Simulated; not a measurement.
C₂H₆O₂, SMILES OCCO (connectivity only; charge and spin as stated), charge +1, multiplicity 2. Atoms are numbered in the order given.

```xyz
10

O      1.1789    -0.3199     0.4677
C      0.6548     0.6790    -0.3335
C     -0.8207     0.3536    -0.4249
O     -1.1609    -0.7388     0.2839
H      2.1350    -0.2568     0.6094
H      0.7990     1.6942     0.0956
H      1.1133     0.7067    -1.3448
H     -1.5171     1.1909    -0.1338
H     -1.2079     0.2169    -1.4772
H     -0.3129    -1.0842     0.6978
```
Charge +1, spin multiplicity 2.

The structure is a stationary point at PBE0-D3(BJ)/def2-SVP. The spin state was assumed, not searched. Other conformers were not sampled.

Two levels are set side by side: PBE-D3(BJ)/def2-SVP and PBE0-D3(BJ)/def2-SVP. Each level has its own optimised geometry; the coordinates shown are those of the second. Differences are taken from unrounded values.

| quantity | PBE0-D3(BJ) | PBE-D3(BJ) | PBE-D3(BJ) minus PBE0-D3(BJ) |
|---|---|---|---|
| mean bond length (Å) | 1.188 | 1.197 | 0.009 |
| bond O1–C2 (Å) | 1.384 | 1.390 | 0.006 |
| bond C2–C3 (Å) | 1.514 | 1.521 | 0.007 |
| bond C3–O4 (Å) | 1.346 | 1.369 | 0.023 |
| bond O1–H5 (Å) | 0.969 | 0.982 | 0.014 |
| bond C2–H6 (Å) | 1.112 | 1.125 | 0.014 |
| bond C2–H7 (Å) | 1.111 | 1.124 | 0.014 |
| bond C3–H8 (Å) | 1.127 | 1.132 | 0.004 |
| bond C3–H9 (Å) | 1.130 | 1.133 | 0.004 |
| bond O4–H10 (Å) | 1.005 | 1.001 | -0.004 |

Exact exchange shortens and stiffens bonds; PBE has none. Differences between two approximate levels are no errors against the true value.
